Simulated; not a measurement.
Computed with an electronic-structure code on PBE0-D4/def2-TZVP structures; ΔE is electronic, products minus reactants. CCSD(T)/CBS is the MP2 limit (def2-TZVPP, def2-QZVPP) plus CCSD(T) − MP2 in def2-TZVPP, frozen cores. This one scheme is used for every species. Functionals use def2-TZVPP. B3LYP here is the variant with VWN-RPA as its local correlation; programs differ in this. One conformer a species, not always the lowest.

Consider the ligand exchange at a B–N bond: `BN(B)[SiH2]C` + `N=C([SiH3])S` → `BSC(=N)[SiH3]` + `BN[SiH2]C`.

```csv
level,ΔE (kJ/mol)
r2SCAN-D4,-12.3
PBE0-D4,-12.4
B3LYP-D4,-7.4
B2PLYP,-7.6
PBE,-17.8
HF/def2-QZVPP,6.5
MP2/def2-QZVPP,-5.8
CCSD/CBS(def2),-3.8
```

Q: What does CCSD(T)/CBS give? (An estimate is asked.)

A: Computed: -6.8 kJ/mol. The listed levels differ from it by -5.5, -5.6, -0.6, -0.8, -11.0, 13.3, 1.0, 3.0 kJ/mol.

Largest T1 diagnostic among the species: 0.015.

In def2-TZVPP, CCSD(T) changes the Hartree–Fock value by −12.2 kJ/mol (the triples alone add −2.9 kJ/mol) and MP2 changes it by −11.7 kJ/mol. From PBE to PBE0 (25 % exact exchange), in def2-TZVPP and without D4, ΔE moves by +4.8 kJ/mol.

CCSD(T)/CBS has its own doubt, a few kJ/mol and more with outer-core shells, so smaller differences from it don't rank the levels.

Wall-clock times of runs on species here (9 to 14 atoms): PBE0-D4/def2-TZVPP single point (4 runs), 2.5 to 5 s each; PBE0-D4/def2-TZVP vibrational analysis (3 runs), 2.1 to 3.8 min each. They ran on 2 to 4 threads of various AMD EPYC, Arm Neoverse and Intel Xeon processors (where recorded). Some hosts were shared with other jobs. The program was a development build.
